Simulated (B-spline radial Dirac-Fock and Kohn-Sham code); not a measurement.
These are calculated numbers from a radial B-spline solver; the model is relaxed Dirac-Fock hole states (ΔSCF) with Breit and QED corrections and a finite nucleus. Free neutral atoms.

Question: Order these X-ray lines by photon energy, lowest first.
A. Rb Lγ3
B. Am Mζ2
C. Rh Lℓ
D. Zr Lα2
E. Tm Mζ2
F. Th Mζ1

Answer: E (1127.4 eV), D (2041.7 eV), A (2057.7 eV), F (2360.7 eV), C (2374.5 eV), B (2649.7 eV).
